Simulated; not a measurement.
Reactions of `S=[CH][SbH2]`.

Isolated molecules relaxed with PBE0-D4/def2-TZVP; ΔE leaves out vibrations. CCSD(T)/CBS adds triple-zeta CCSD(T) − MP2 to the extrapolated MP2 energy (def2 sets, frozen cores). This one scheme is used for every species, atoms too. No spin–orbit coupling; open shells (•) take unrestricted orbitals. Spin–orbit coupling would lower the free atoms: a little for C, S. def2 core potentials past Kr. For I, Sb outer-core shells are correlated without core-valence functions, so the limit isn't a true one: a few kJ/mol of doubt a bond, and 10 to 20 or more in all where bonds break to atoms. One conformer a species, not always the lowest.

```
                                                    reaction  CCSD(T)/CBS(def2) (eV)
                       `S=[CH][SbH2]` → C• + 3 H• + S• + Sb•                   17.59
          `S=[CH][SbH2]` + `C=C=N` → `C=C=[N][SbH2]` + `C=S`                       ?
       `S=[CH][SbH2]` + `C=CBCl` → `Cl[BH][SbH2]` + `C=CC=S`                   -0.05
     `S=[CH][SbH2]` + `N[SiH3]` → `[SiH3][NH][SbH2]` + `C=S`                       ?
        `S=[CH][SbH2]` + `C[SiH3]` → `[SiH3]CC=S` + `[SbH3]`                    0.01
`S=[CH][SbH2]` + `N[SiH](O)F` → `N[SiH](F)[O][SbH2]` + `C=S`                   -0.28
              `S=[CH][SbH2]` + `C=N` → `C=[N][SbH2]` + `C=S`                       ?
                   `S=[CH][SbH2]` + HI → `[SbH2][I]` + `C=S`                   -1.12
            `S=[CH][SbH2]` + `SBCl` → `[SbH3]` + `S=CB(S)Cl`                   -0.23
        `S=[CH][SbH2]` + `N[SiH3]` → `[SiH3]NC=S` + `[SbH3]`                   -0.39
```

Q: Fill in the missing values. (Estimate.)

A: Computed: `S=[CH][SbH2]` + `C=C=N` → `C=C=[N][SbH2]` + `C=S`: -0.22 eV; `S=[CH][SbH2]` + `N[SiH3]` → `[SiH3][NH][SbH2]` + `C=S`: -0.07 eV; `S=[CH][SbH2]` + `C=N` → `C=[N][SbH2]` + `C=S`: +0.05 eV.

Largest T1 diagnostic: 0.017, for `[SiH3]NC=S`.

Wall times of runs on species here (2 to 10 atoms): PBE0-D4/def2-TZVP relaxation (21 runs), 1.9 s to 2.1 min each; PBE0-D4/def2-TZVP vibrational analysis (21 runs), 3.5 s to 3.3 min each. They ran on 2 to 4 threads of various AMD EPYC, Arm Neoverse and Intel Xeon processors (where recorded). Some hosts were shared with other jobs. The program was a development build.
